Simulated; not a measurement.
A made-up structure of CH₄BOS (charge +1), singlet:

```xyz
8
angstrom
C -0.4288 0.1626 0.7855
O -0.8629 1.2805 0.5061
B 0.5647 -0.6862 0.1222
S 0.0471 -1.4361 -1.3634
H -1.5385 1.6549 1.0928
H -0.5360 1.7658 -0.2675
H 1.5828 -0.7735 0.7163
H 1.2143 -2.0769 -1.5665
```

It is relaxed with PBE-D4/def2-SVP and then PBE0-D4/def2-TZVP. Atoms count as bonded within 1.22 times the sum of their covalent radii (H–H: 0.88 Å). The end point is not checked to be a true minimum.

(1) Does its bonding change? (Judge from chemistry; the calculation decides.)

Answers

(1) By the calculation: Yes. Formed: C1–H7; broken: B3–H7.

Where it ends: The first stage lowers the energy by 2.74 eV in 26 steps. It ends as CH₄BOS ([OH2][CH][B][SH]), total charge +1:
```xyz
8
angstrom
C 0.1332 0.0472 0.7849
O -0.5509 1.3368 0.6393
B 0.1679 -0.8909 -0.2593
S 0.1247 -2.1168 -1.4426
H -1.5192 1.3062 0.5644
H -0.1465 1.9788 0.0326
H 0.5659 -0.0203 1.7713
H 1.2676 -1.7500 -2.0650
```

Labels in which every atom is bracketed show which atoms are joined, not bond orders.

For scale, one of the runs: PBE0-D4/def2-TZVP relaxation, 154 basis functions, launched by `dft run in.yaml --threads 2 --pin off --events-out ev --progress --plain --max-ram 4352MiB`. The run took about 32 s on 2 CPU threads of an Arm Neoverse V1 (shared host).
